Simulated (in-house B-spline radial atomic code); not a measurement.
Ionisation energies along the 67-electron series, configuration [Kr] 4d10 4f14 5s2 5p5, as differences of self-consistent energies. NIST's values go from ground level to ground level; the uncertainty of those that are theory runs from under 0.1 % in few-electron ions to several per cent in heavy many-electron ones. Computed with an all-electron radial atomic-structure program (B-spline basis): non-relativistic Hartree-Fock, average of the configuration, point nuclei.

This level leaves out relativity, spin-orbit splitting included, which matters for heavy ions.

```json
{"ion": "Bi16+", "configuration after": "[Kr] 4d10 4f14 5s2 5p4", "ionisation energy (eV)": "391.3", "IE/(q+1)² (eV)": "1.3539", "-ε less Coulomb ΔSCF (eV)": "0.53061", "tabulated value (eV)": "409", "computed minus tabulated (eV)": "-17.7"}
{"ion": "Po17+", "configuration after": "[Kr] 4d10 4f14 5s2 5p4", "ionisation energy (eV)": "?", "IE/(q+1)² (eV)": "?", "-ε less Coulomb ΔSCF (eV)": "?", "tabulated value (eV)": "?", "computed minus tabulated (eV)": "?"}
{"ion": "At18+", "configuration after": "[Kr] 4d10 4f14 5s2 5p4", "ionisation energy (eV)": "460.7", "IE/(q+1)² (eV)": "1.2762", "-ε less Coulomb ΔSCF (eV)": "0.52361", "tabulated value (eV)": "481", "computed minus tabulated (eV)": "-20.3"}
{"ion": "Rn19+", "configuration after": "[Kr] 4d10 4f14 5s2 5p4", "ionisation energy (eV)": "?", "IE/(q+1)² (eV)": "?", "-ε less Coulomb ΔSCF (eV)": "?", "tabulated value (eV)": "?", "computed minus tabulated (eV)": "?"}
{"ion": "Fr20+", "configuration after": "[Kr] 4d10 4f14 5s2 5p4", "ionisation energy (eV)": "534.7", "IE/(q+1)² (eV)": "1.2126", "-ε less Coulomb ΔSCF (eV)": "0.51866", "tabulated value (eV)": "560", "computed minus tabulated (eV)": "-25.3"}
{"ion": "Ra21+", "configuration after": "[Kr] 4d10 4f14 5s2 5p4", "ionisation energy (eV)": "573.5", "IE/(q+1)² (eV)": "1.1849", "-ε less Coulomb ΔSCF (eV)": "0.51677", "tabulated value (eV)": "600", "computed minus tabulated (eV)": "-26.5"}
{"ion": "Ac22+", "configuration after": "[Kr] 4d10 4f14 5s2 5p4", "ionisation energy (eV)": "613.4", "IE/(q+1)² (eV)": "1.1595", "-ε less Coulomb ΔSCF (eV)": "0.51519", "tabulated value (eV)": "640", "computed minus tabulated (eV)": "-26.6"}
{"ion": "Th23+", "configuration after": "[Kr] 4d10 4f14 5s2 5p4", "ionisation energy (eV)": "654.4", "IE/(q+1)² (eV)": "1.1361", "-ε less Coulomb ΔSCF (eV)": "0.51387", "tabulated value (eV)": "680", "computed minus tabulated (eV)": "-25.6"}
{"ion": "Pa24+", "configuration after": "[Kr] 4d10 4f14 5s2 5p4", "ionisation energy (eV)": "696.6", "IE/(q+1)² (eV)": "1.1145", "-ε less Coulomb ΔSCF (eV)": "0.51278", "tabulated value (eV)": "720", "computed minus tabulated (eV)": "-23.4"}
```

Problem. Fill in the row of Po17+.

Solution. ionisation energy (eV): 425.4; IE/(q+1)² (eV): 1.313; -ε less Coulomb ΔSCF (eV): 0.52681; tabulated value (eV): 444; computed minus tabulated (eV): -18.6.

Problem. Fill in the row of Rn19+.

Solution. ionisation energy (eV): 497.1; IE/(q+1)² (eV): 1.2428; -ε less Coulomb ΔSCF (eV): 0.52092; tabulated value (eV): 520; computed minus tabulated (eV): -22.9.

Cost: 18 timed runs behind this needed 0.07 to 0.27 s of wall time each (median 0.08 s), on one thread (processor not recorded).
